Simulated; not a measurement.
Values are calculated unless marked as measured or tabulated.
Q: Ionisation of the californium ion Cf2+, [Rn] 5f10, to [Rn] 5f9 as the strength of local exchange is varied. Level of theory: Dirac Kohn-Sham, Slater X-alpha exchange (alpha = 2/3 is LDA exchange), no correlation, spin-unpolarised, spherical densities, point nucleus; open shells are shared between the two j in proportion to 2j + 1 (a radial shooting solver on a logarithmic mesh with Libxc functionals).

| alpha | E(Cf2+) (hartree) | exchange (hartree) | IE (eV) | -e of the level emptied (eV) | <r> of it (bohr) |
|---|---|---|---|---|---|
| 0.623 | -33048.1744 | -478.4553 | 22.837 | 15.286 (5f7/2) | 1.229 |
| 0.647 | -33066.6115 | -497.1808 | 23.374 | 15.754 (5f7/2) | 1.221 |
| 0.667 | -33081.9841 | -512.8019 | 23.827 | 16.151 (5f7/2) | 1.215 |
| 0.794 | -33179.7763 | -612.3455 | 26.819 | 18.800 (5f7/2) | 1.179 |
| 0.828 | -33206.0086 | -639.0974 | 27.653 | 19.546 (5f7/2) | 1.170 |
| ? | -33256.9921 | -691.1506 | 29.310 | 21.038 (5f7/2) | 1.153 |

Which alpha was used in the last row?

A: alpha = 0.894. NIST Atomic Spectra Database: 22.4 +/- 0.4 eV (semi-empirical). The central value is not met in this range of alpha. Spin polarisation and multiplet splitting are left out, so open shells lie too high by an amount that depends on their filling. Sharing an open shell by 2j + 1 raises it above the true ground level by a part of the spin-orbit splitting, which enters the differences from NIST.

Beside tabulated values, note that spin-unpolarised runs miss the spin-polarisation part of the exchange energy of open shells.

Timing: 12 timed runs behind this needed 0.27 to 0.29 s of wall time each (median 0.29 s), on one thread (processor not recorded).
